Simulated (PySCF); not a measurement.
Isomers of H6O2Si3. All species are isolated molecules in the gas phase. One relaxed conformer stands for each flexible species; it need not be the lowest. Strings in code marks are SMILES.

Computed with PySCF with PBE-D3(BJ)/def2-TZVP // B3LYP-D3(BJ)/def2-TZVP. All candidates: neutral, multiplicity 1. Excitations are Tamm–Dancoff values on a coarser integration grid. The basis has no diffuse functions, so Rydberg states are missing or too high.

```yaml
HOMO: -6.74 eV
HOMO–LUMO gap: 5.16 eV
S1 excitation (TDA): 5.45 eV
```

**Question.** Which member has these values?
A) `O1[SiH2]O[SiH2][SiH2]1`
B) `O=[SiH]O[SiH2][SiH3]` (O–Si–O–Si torsion 0°, Si–O–Si–Si torsion 0°)
C) `O[SiH]1[SiH2]O[SiH2]1` (H–O–Si–Si torsion 44°)
D) `O[SiH](O)[SiH]=[SiH2]`

**Answer.** A, `O1[SiH2]O[SiH2][SiH2]1`. The others give `O=[SiH]O[SiH2][SiH3]` (O–Si–O–Si torsion 0°, Si–O–Si–Si torsion 0°): -6.90 eV, 4.86 eV, 4.96 eV; `O[SiH](O)[SiH]=[SiH2]`: -5.25 eV, 2.42 eV, 4.03 eV; `O[SiH]1[SiH2]O[SiH2]1` (H–O–Si–Si torsion 44°): -5.95 eV, 3.95 eV, 4.19 eV
